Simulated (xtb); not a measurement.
xtb input (GFN2-xTB):

```bash
xtb mol.xyz --gfn 2 --sp --chrg 0 --uhf 2
```
mol.xyz:
```
2

Cl    -0.00000000    -0.00000000    -1.71953890
Br     0.00000000     0.00000000     0.83520461
```

Output:

```
-----------------------------------------------------------
     |                   =====================                   |
     |                           x T B                           |
     |                   =====================                   |
     |                         S. Grimme                         |
     |          Mulliken Center for Theoretical Chemistry        |
     |                    University of Bonn                     |
      -----------------------------------------------------------

   xtb is free software: you can redistribute it and/or modify it under
   the terms of the GNU Lesser General Public License as published by
   the Free Software Foundation, either version 3 of the License, or
   (at your option) any later version.

   xtb is distributed in the hope that it will be useful,
   but WITHOUT ANY WARRANTY; without even the implied warranty of
   MERCHANTABILITY or FITNESS FOR A PARTICULAR PURPOSE.  See the
   GNU Lesser General Public License for more details.

   Cite this work as:
   * C. Bannwarth, E. Caldeweyher, S. Ehlert, A. Hansen, P. Pracht,
     J. Seibert, S. Spicher, S. Grimme, WIREs Comput. Mol. Sci., 2020, 11,
     e01493. DOI: 10.1002/wcms.1493

   for GFN2-xTB:
   * C. Bannwarth, S. Ehlert and S. Grimme., J. Chem. Theory Comput., 2019,
     15, 1652-1671. DOI: 10.1021/acs.jctc.8b01176
   for GFN1-xTB:
   * S. Grimme, C. Bannwarth, P. Shushkov, J. Chem. Theory Comput., 2017,
     13, 1989-2009. DOI: 10.1021/acs.jctc.7b00118
   for GFN0-xTB:
   * P. Pracht, E. Caldeweyher, S. Ehlert, S. Grimme, ChemRxiv, 2019, preprint.
     DOI: 10.26434/chemrxiv.8326202.v1
   for GFN-FF:
   * S. Spicher and S. Grimme, Angew. Chem. Int. Ed., 2020, 59, 15665-15673.
     DOI: 10.1002/anie.202004239

   for ALPB and GBSA implicit solvation:
   * S. Ehlert, M. Stahn, S. Spicher, S. Grimme, J. Chem. Theory Comput.,
     2021, 17, 4250-4261. DOI: 10.1021/acs.jctc.1c00471

   for ddCOSMO and CPCM-X implicit solvation:
   * M. Stahn, S. Ehlert, S. Grimme, J. Phys. Chem. A,
     2023, XX, XXXX-XXXX. DOI: 10.1021/acs.jpca.3c04382

   for DFT-D4:
   * E. Caldeweyher, C. Bannwarth and S. Grimme, J. Chem. Phys., 2017,
     147, 034112. DOI: 10.1063/1.4993215
   * E. Caldeweyher, S. Ehlert, A. Hansen, H. Neugebauer, S. Spicher,
     C. Bannwarth and S. Grimme, J. Chem. Phys., 2019, 150, 154122.
     DOI: 10.1063/1.5090222
   * E. Caldeweyher, J.-M. Mewes, S. Ehlert and S. Grimme, Phys. Chem. Chem. Phys.
     2020, 22, 8499-8512. DOI: 10.1039/D0CP00502A

   for sTDA-xTB:
   * S. Grimme and C. Bannwarth, J. Chem. Phys., 2016, 145, 054103.
     DOI: 10.1063/1.4959605

   in the mass-spec context:
   * V. Asgeirsson, C. Bauer and S. Grimme, Chem. Sci., 2017, 8, 4879.
[...]
        12                         -0.0140771              -0.3831
        13                         -0.0069913              -0.1902
       ...                                ...                  ...
        18                          0.0873911               2.3780
      -------------------------------------------------------------
                  HL-Gap            0.3881538 Eh           10.5622 eV
             Fermi-level           -0.3319178 Eh           -9.0319 eV

 transition dipole moment (au) for excitation:           7           8
     X       Y       Z
  -0.0934   0.0000   0.0000  total (au/Debye):    0.093   0.237
 dE (eV)             :    1.429
 oscillator strength :  0.43189E-03

 SCC (total)                   0 d,  0 h,  0 min,  0.004 sec
 SCC setup                      ...        0 min,  0.000 sec (  3.567%)
 Dispersion                     ...        0 min,  0.000 sec (  1.277%)
 classical contributions        ...        0 min,  0.000 sec (  0.698%)
 integral evaluation            ...        0 min,  0.001 sec ( 13.529%)
 iterations                     ...        0 min,  0.002 sec ( 51.765%)
 molecular gradient             ...        0 min,  0.000 sec ( 12.001%)
 printout                       ...        0 min,  0.001 sec ( 16.783%)

         :::::::::::::::::::::::::::::::::::::::::::::::::::::
         ::                     SUMMARY                     ::
         :::::::::::::::::::::::::::::::::::::::::::::::::::::
         :: total energy              -8.554234302227 Eh    ::
         :: gradient norm              0.013150717165 Eh/a0 ::
         :: HOMO-LUMO gap             10.562203556968 eV    ::
         ::.................................................::
         :: SCC energy                -8.554264876779 Eh    ::
         :: -> isotropic ES            0.000010902242 Eh    ::
         :: -> anisotropic ES         -0.000001450152 Eh    ::
         :: -> anisotropic XC         -0.000085451893 Eh    ::
         :: -> dispersion             -0.000850060272 Eh    ::
         :: repulsion energy           0.000030574552 Eh    ::
         :: add. restraining           0.000000000000 Eh    ::
         :: total charge               0.000000000001 e     ::
         :::::::::::::::::::::::::::::::::::::::::::::::::::::

           -------------------------------------------------
          |                Property Printout                |
           -------------------------------------------------

    * Orbital Energies and Occupations

         #    Occupation            Energy/Eh            Energy/eV
      -------------------------------------------------------------
         1        2.0000           -1.0796858             -29.3797
         2        2.0000           -0.8677221             -23.6119
         3        2.0000           -0.5067426             -13.7892
         4        2.0000           -0.4749967             -12.9253
         5        2.0000           -0.4749967             -12.9253
         6        1.5000           -0.4552052             -12.3868
         7        1.5000           -0.4552052             -12.3868
         8        1.0000           -0.4027073             -10.9582 (HOMO)
Note: The following floating-point exceptions are signalling: IEEE_UNDERFLOW_FLAG IEEE_DENORMAL
normal termination of xtb
         9                         -0.0145535              -0.3960 (LUMO)
        10                         -0.0145535              -0.3960
        11                         -0.0140771              -0.3831
        12                         -0.0140771              -0.3831
        13                         -0.0069913              -0.1902
        14                         -0.0056010              -0.1524
        15                         -0.0056010              -0.1524
        16                          0.0004988               0.0136
        17                          0.0004988               0.0136
        18                          0.0873911               2.3780
      -------------------------------------------------------------
                  HL-Gap            0.3881538 Eh           10.5622 eV
             Fermi-level           -0.3319178 Eh           -9.0319 eV

     #   Z          covCN         q      C6AA      α(0)
     1  17 Cl       0.815    -0.004    99.237    15.239
     2  35 Br       0.815     0.004   184.572    21.904

 Mol. C6AA /au·bohr⁶  :        554.184930
 Mol. C8AA /au·bohr⁸  :      29698.088906
 Mol. α(0) /au        :         37.143257

Wiberg/Mayer (AO) data.
largest (>0.10) Wiberg bond orders for each atom

 ---------------------------------------------------------------------------
     #   Z sym  total        # sym  WBO       # sym  WBO       # sym  WBO
 ---------------------------------------------------------------------------
     1  17 Cl   0.842 --     2 Br   0.842
     2  35 Br   0.842 --     1 Cl   0.842
 ---------------------------------------------------------------------------

Topologies differ in total number of bonds
Writing topology from bond orders to xtbtopo.mol

molecular dipole:
                 x           y           z       tot (Debye)
 q only:        0.000       0.000       0.021
   full:       -0.000      -0.000      -0.100       0.255
molecular quadrupole (traceless):
                xx          xy          yy          xz          yz          zz
 q only:        0.018       0.000       0.018       0.000       0.000      -0.035
  q+dip:        0.234       0.000       0.234       0.000       0.000      -0.468
   full:        0.096      -0.000       0.096       0.000       0.000      -0.192

           -------------------------------------------------
          | TOTAL ENERGY               -8.554234302227 Eh   |
          | GRADIENT NORM               0.013150717165 Eh/α |
          | HOMO-LUMO GAP              10.562203556968 eV   |
           -------------------------------------------------

------------------------------------------------------------------------
------------------------------------------------------------------------
 total:
 SCF:
```
